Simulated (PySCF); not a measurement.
**Telling isomers of C$_{5}$H$_{10}$O$_{3}$Si apart by NMR**

[PySCF 2.14: geometry: GFN2-xTB; NMR shieldings at PBE0/pcSseg-1/GIAO; one averaged value for each set of equivalent atoms; one computed conformer; isolated molecule; relativity neglected]

δ = σ(ref) − σ, references computed at the same level: $^{1}$H (31.72 ppm) and $^{13}$C (186.93 ppm) against TMS. Where no couplings were computed, multiplicities follow the n + 1 count of equivalent neighbours, and m marks all less simple cases (inequivalent or close neighbours, rings, F or P nearby). Shifts are as computed. Against solution values, carbons near 30 ppm lie about +3 ppm off and those near 130 ppm about +5 ppm. Of 1211 compounds with measured shifts, 218 miss one by over three times the rms of a fit or turn the order of signals round; such compounds aren't used in these exercises.

(1) Tabulate the signals of `C[C@@H]1COC(=O)O[C@@H]1[SiH3]`, `COC(=O)O[C@H]1CC[SiH2]1` and their relative energies.

(2) What is the quickest way to tell C[C@@H]1COC(=O)O[C@@H]1[SiH3] from COC(=O)O[C@H]1CC[SiH2]1?

Results:

(1) 
```tsv
SMILES	carbon types	δC	δH	E rel. (kcal/mol)
C[C@@H]1COC(=O)O[C@@H]1[SiH3]	1×C 2×CH 1×CH2 1×CH3	150.0, 75.6, 74.4, 32.3, 15.0	4.51 (m, 1H), 4.38 (m, 1H), 4.24 (m, 1H), 3.96 (d, 3H), 2.43 (m, 1H), 0.96 (d, 3H)	0.0
COC(=O)O[C@H]1CC[SiH2]1	1×C 1×CH 2×CH2 1×CH3	164.1, 70.3, 55.9, 34.6, 3.3	5.28 (m, 1H), 4.99 (m, 1H), 4.97 (m, 1H), 3.87 (s, 3H), 3.10 (m, 1H), 2.26 (m, 1H), 1.38 (m, 1H), 1.27 (m, 1H)	6.1
```

Energies are electronic energies at PBE0/pcSseg-1 on these geometries, without zero-point or thermal terms, each for the one conformer computed, which needn't be the lowest.

(2) Both give the same number of carbon signals, but DEPT or the intensities differ. The first has a methyl carbon (CH3) at 15.0 ppm, the second an sp3 CH2 bonded to Si at 3.3 ppm. Their most deshielded carbons lie at 150.0 and 164.1 ppm. In the proton spectra the most deshielded non-exchanging signals are 4.51 (m, 1H) and 5.28 (m, 1H).

Run times: of two timed runs behind this (PBE0/pcSseg-1 NMR shielding; inputs of 19 atoms), the shorter took 51 s of wall time and the longer 2.6 min, on one thread of AMD EPYC or Intel Xeon Platinum 8488C. The hosts were shared with other jobs, which can slow a run.
